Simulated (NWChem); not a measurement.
```json
[
 {"": "A", "SMILES": "C1=COC=CO1", "formula": "C4H4O2", "geometry optimised at": "B3LYP/6-31G* (spherical d)"},
 {"": "B", "SMILES": "O1C(=C)OC=C1", "formula": "C4H4O2", "geometry optimised at": "B3LYP/6-31G* (spherical d)"},
 {"": "C", "SMILES": "O=C[SiH2]O", "formula": "CH4O2Si", "geometry optimised at": "B3LYP/6-31G* (spherical d)"},
 {"": "D", "SMILES": "C=C=C1OCO1", "formula": "C4H4O2", "geometry optimised at": "B3LYP/6-31G* (spherical d)"}
]
```

Task: Rank by dipole moment, lowest first, as NWChem gives it at PBE/def2-TZVP. Flexible species stand in one conformer each, which need not be the lowest.

Result: A (0.00 D), D (0.89 D), C (1.85 D), B (2.16 D)
